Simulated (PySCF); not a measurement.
Geometry (Å), atoms numbered from 1 in this order:
```xyz
12

W     0.0104   -0.0054    0.1196
H    -0.0069   -0.0168    1.9538
C     0.0164   -0.0040   -1.8997
O     0.0164   -0.0090   -3.0622
C     2.0530    0.0038    0.2808
O     3.2010    0.0083    0.4084
C    -2.0340   -0.0151    0.2599
O    -3.1828   -0.0198    0.3772
C     0.0019    2.0320    0.3267
O    -0.0034    3.1741    0.4985
C     0.0198   -2.0437    0.3126
O     0.0238   -3.1873    0.4752
```

Total charge -1.

Geometry: PBE0-D3(BJ)/def2-SVP; GIAO absolute shieldings from PySCF, gas phase, scalar relativity only through the core potential, averaged over equivalent atoms.

At B3LYP/pcSseg-1 (def2-TZVP on W) (215 basis functions, 40 s wall time on 1 thread of an Arm Neoverse V1, shared host):
```csv
atoms,σ (ppm)
H2,34.79
C3,-50.5
C5/C7/C9/C11,-48.5
O4,-77.5
O6/O8/O10/O12,-77.0
```

Task: What do these become at PBE0/pcSseg-1 (def2-TZVP on W)?

Result: 
```
        atoms  σ at PBE0/pcSseg-1 (def2-TZVP on W)  change
           H2                                34.63   -0.16
           C3                                -44.5    +6.0
 C5/C7/C9/C11                                -43.2    +5.3
           O4                                -74.5    +3.0
O6/O8/O10/O12                                -75.8    +1.2
```

The largest change is at C3 (carbon bonded to O, W). Cost: 215 basis functions, 60 s wall time on 1 thread of an Arm Neoverse V1, shared host.

W is described by an effective core potential, so it has no shielding of its own here; spin–orbit effects on the atoms bonded to it, which can be large, are absent, and the values of these neighbours are rough.
